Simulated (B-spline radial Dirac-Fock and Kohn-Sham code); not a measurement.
**Compton profile of Cf³²⁺**

System: the Cf³²⁺ ion, 1s2 2s2 2p6 3s2 3p6 3d10 4s2 4p6 4d10 4f14 5s2 5p4.

Model: the impulse approximation on configuration-average Dirac-Fock orbitals. Program: a B-spline atomic structure program. pz is in atomic units of momentum; subshell profiles are per electron, for a selection of subshells; open shells are spread over both j values by their weights.

| pz | J total | J 2p3/2 | J 4d3/2 | J 4d5/2 | J 5p3/2 |
| --- | --- | --- | --- | --- | --- |
| 0 | 3.258 | 0.0141 | 0.0521 | 0.0537 | 0.128 |
| 0.3 | 3.251 | 0.0141 | 0.0521 | 0.0537 | 0.128 |
| 0.4 | 3.245 | 0.0141 | 0.0521 | 0.0537 | 0.128 |
| 0.5 | 3.237 | 0.0141 | 0.0521 | 0.0537 | 0.128 |
| 0.6 | 3.228 | 0.0141 | 0.0521 | 0.0537 | 0.127 |
| 0.8 | 3.205 | 0.0141 | 0.0521 | 0.0537 | 0.127 |
| 1 | 3.175 | 0.0141 | 0.0521 | 0.0537 | 0.126 |
| 1.2 | 3.139 | 0.0141 | 0.0521 | 0.0537 | 0.124 |
| 1.4 | 3.097 | 0.0141 | 0.0521 | 0.0537 | 0.122 |
| 1.6 | 3.050 | 0.0141 | 0.0521 | 0.0537 | 0.118 |
| 1.8 | 2.997 | 0.0141 | 0.0521 | 0.0537 | 0.114 |
| 2 | 2.941 | 0.0141 | 0.0521 | 0.0537 | 0.108 |
| 2.5 | 2.790 | 0.0141 | 0.0520 | 0.0535 | 0.0908 |
| 3 | 2.635 | 0.0141 | 0.0518 | 0.0533 | 0.0702 |
| 4 | 2.356 | 0.0141 | 0.0505 | 0.0518 | 0.0344 |
| 5 | 2.136 | 0.0141 | 0.0476 | 0.0485 | 0.0177 |
| 7 | 1.730 | 0.0141 | 0.0365 | 0.0361 | 0.0143 |
| 10 | 1.134 | 0.0139 | 0.0163 | 0.0152 | 0.00537 |
| 15 | 0.5857 | 0.0131 | 0.00301 | 0.00286 | 0.00170 |
| 20 | 0.3388 | 0.0117 | 0.00224 | 0.00235 | 0.00102 |
| 30 | 0.1384 | 0.00783 | 0.00127 | 0.00118 | 0.000135 |
| 40 | 0.06787 | 0.00447 | 0.000414 | 0.000351 | 0.000115 |
| 60 | 0.02274 | 0.00122 | 4.16e-05 | 3.01e-05 | 4.45e-05 |
| 100 | 0.005616 | 0.000108 | 1.17e-06 | < 1e-6 | 3.76e-06 |

J(0) = 3.258. The 5s1/2 subshell gives the largest part, 11 %.

Mean momentum ⟨p⟩ by subshell (a.u.): 1s1/2 127, 2s1/2 44.9, 2p1/2 57.8, 2p3/2 44.6, 3s1/2 22.0, 3p1/2 26.1, 3p3/2 22.1, 3d3/2 26.6, 3d5/2 25.5, 4s1/2 11.9, 4p1/2 13.4, 4p3/2 11.8, 4d3/2 13.4, 4d5/2 12.9, 4f5/2 14.4, 4f7/2 14.1, 5s1/2 6.89, 5p1/2 7.51, 5p3/2 6.89.

Values without a named source are computed, but for edge energies of neutral atoms, which are taken from tables.
